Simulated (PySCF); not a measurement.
**At: excitation energy**

At [Xe] 4f14 5d10 6s2 6p5 (2P) → At [Xe] 4f14 5d10 6s1 6p6 (2S), as a difference of total energies. Calculation: PySCF 2.14, in def2-QZVPPD with the def2 core potential (60 electrons) (8s7p5d4f1g, 91 functions); scalar relativity through the core potential. Correlated levels: valence: 5s2 5p6 5d10 frozen; valence and next inner shell: nothing frozen outside the core potential. The calculations carry no spin-orbit coupling.

```csv
method,excitation energy (eV)
UHF,14.733
LDA,12.747
PBE,12.692
PBE0,13.237
r2SCAN,13.053
CAM-B3LYP,13.457
B97-3,13.258
HSE06,13.181
B3LYP,13.086
MP2 (valence),13.039
SCS-MP2 (valence),12.822
MP2 (valence and next inner shell),12.483
SCS-MP2 (valence and next inner shell),12.343
```

How much does correlation contribute at MP2 (valence and next inner shell)?

12.483 − (14.733) = -2.250 eV, measured against UHF.

The upper state lies above the first ionisation limit, where it may autoionise and the basis confines it.
